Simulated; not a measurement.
Correlation energies from several functionals, in hartree. Species: F2+ [He] 2s2 2p3; Te4+ [Kr] 4d10 5s2; Tc [Kr] 4d5 5s2; Mo+ [Kr] 4d5; Am2+ [Rn] 5f7. Calculated with a radial shooting solver on a logarithmic mesh with Libxc functionals: non-relativistic Kohn-Sham, PBE, spin-polarised, spherical densities, point nucleus. Every spin shell is full or empty, so the densities are truly spherical. Functionals are evaluated on that one density, not self-consistently.

functional,F2+,Te4+,Tc,Mo+,Am2+
PW92,-0.48652,-4.7786,-3.9374,-3.7982,-9.9571
Wigner,-0.27791,-2.5933,-2.1822,-2.0750,-4.9735
PBE,-0.19438,-2.6454,-2.1461,-2.0738,-5.9408
P86,-0.21431,-3.0005,-2.4447,-2.3496,-6.6562
PW91,-0.21806,-2.8647,-2.3253,-2.2471,-6.3633
TPSS,-0.19976,-2.6481,-2.1482,-2.0730,-5.9378
SCAN,-0.19598,-2.6398,-2.1605,-2.0717,-5.9934
r2SCAN,-0.19733,-2.6552,-2.1775,-2.0865,-6.0045

Time and hardware: 5 timed runs behind this needed 0.15 to 0.47 s of wall time each (median 0.3 s), on one thread (processor not recorded).
